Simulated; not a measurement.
The gradient vanishes at this geometry of FeH2.

```xyz
3

Fe    -0.0005    -0.0619    -0.8482
H      1.0893     0.0142     0.4246
H     -1.0888     0.0476     0.4236
```
Charge 0, spin multiplicity 7.

Problem. Is this stationary point a minimum or a saddle point for r2SCAN/def2-TZVP, unrestricted? Give the evidence from the Hessian.

Solution. Minimum. Vibrational wavenumbers (cm⁻¹): 530, 1488, 1488. At this level the state lies 53.5 kcal/mol above the end found at multiplicity 5. At this point <S²> = 12.00.
